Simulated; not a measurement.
Re II, 74 electrons, occupied as [Xe] 4f14 5d5 6s1 (the NIST ground configuration).

Calculated with a radial shooting solver on a logarithmic mesh with Libxc functionals: scalar-relativistic Kohn-Sham, SCAN, spin-polarised, spherical densities, finite nucleus; open shells are filled with parallel spins first (spin-orbit coupling, left out, can overturn this in heavy ions); meta-GGA in the generalised Kohn-Sham scheme; Fermi nuclear charge, rms radius 5.3698 fm.

Energy parts (eV):
total: -454207.63
kinetic: 501776.34
electron-nucleus: -1123657.75
Hartree: 176701.50
exchange-correlation: -9027.71

Orbitals (lengths in bohr, moments of r in powers of bohr; r(90%) holds 90 % of the orbital's charge):
1s up: occ. 1; eigenvalue (eV) -71735.68; <r^4> 5.464e-07; r(90%) 0.0329; <1/r> 88.73
1s down: occ. 1; eigenvalue (eV) -71735.65; <r^4> 5.464e-07; r(90%) 0.0329; <1/r> 88.73
2s up: occ. 1; eigenvalue (eV) -12470.53; <r^4> 0.00008164; r(90%) 0.118; <1/r> 20.78
2s down: occ. 1; eigenvalue (eV) -12470.34; <r^4> 0.00008164; r(90%) 0.118; <1/r> 20.78
2p up: occ. 3; eigenvalue (eV) -10881.01; <r^4> 0.00006459; r(90%) 0.111; <1/r> 18.75
2p down: occ. 3; eigenvalue (eV) -10880.82; <r^4> 0.00006459; r(90%) 0.111; <1/r> 18.75
3s up: occ. 1; eigenvalue (eV) -2904.580; <r^4> 0.002982; r(90%) 0.289; <1/r> 7.705
3s down: occ. 1; eigenvalue (eV) -2904.526; <r^4> 0.002982; r(90%) 0.289; <1/r> 7.705
3p up: occ. 3; eigenvalue (eV) -2432.959; <r^4> 0.003229; r(90%) 0.296; <1/r> 7.091
3p down: occ. 3; eigenvalue (eV) -2432.884; <r^4> 0.003229; r(90%) 0.296; <1/r> 7.091
3d up: occ. 5; eigenvalue (eV) -1897.297; <r^4> 0.002503; r(90%) 0.278; <1/r> 6.686
3d down: occ. 5; eigenvalue (eV) -1897.132; <r^4> 0.002503; r(90%) 0.278; <1/r> 6.686
4s up: occ. 1; eigenvalue (eV) -617.7157; <r^4> 0.06935; r(90%) 0.631; <1/r> 3.271
4s down: occ. 1; eigenvalue (eV) -617.3909; <r^4> 0.06930; r(90%) 0.631; <1/r> 3.270
4p up: occ. 3; eigenvalue (eV) -462.2996; <r^4> 0.09248; r(90%) 0.680; <1/r> 2.972
4p down: occ. 3; eigenvalue (eV) -461.9884; <r^4> 0.09228; r(90%) 0.679; <1/r> 2.971
4d up: occ. 5; eigenvalue (eV) -266.6330; <r^4> 0.1351; r(90%) 0.749; <1/r> 2.647
4d down: occ. 5; eigenvalue (eV) -266.2442; <r^4> 0.1343; r(90%) 0.748; <1/r> 2.648
5s up: occ. 1; eigenvalue (eV) -95.4426; <r^4> 2.172; r(90%) 1.49; <1/r> 1.283
5s down: occ. 1; eigenvalue (eV) -92.8383; <r^4> 2.106; r(90%) 1.48; <1/r> 1.295
5p up: occ. 3; eigenvalue (eV) -56.9560; <r^4> 4.229; r(90%) 1.76; <1/r> 1.083
5p down: occ. 3; eigenvalue (eV) -53.6620; <r^4> 4.021; r(90%) 1.74; <1/r> 1.099
4f up: occ. 7; eigenvalue (eV) -50.4744; <r^4> 0.4162; r(90%) 0.960; <1/r> 2.158
4f down: occ. 7; eigenvalue (eV) -49.7872; <r^4> 0.3856; r(90%) 0.947; <1/r> 2.170
5d up: occ. 5; eigenvalue (eV) -14.3182; <r^4> 29.49; r(90%) 2.87; <1/r> 0.7111
6s up: occ. 1; eigenvalue (eV) -13.7898; <r^4> 118.6; r(90%) 4.07; <1/r> 0.4458

The highest occupied level is 6s up at -13.790 eV. Summed over all electrons, <r^2> = 52.59 bohr^2, which gives a Langevin (diamagnetic) susceptibility term of -41.7 x 10^-6 cm^3/mol. The spin density at the nucleus is 89.6 e/bohr^3 (1s 0.0, 2s -0.5, 3s 0.6, 4s 3.4, 5s -20.1, 6s 106.2).

Empty levels of this run are not shown, since the potential may be unsettled where no density lies.

The run behind this took 0.27 s (wall time) on one thread (processor not recorded).
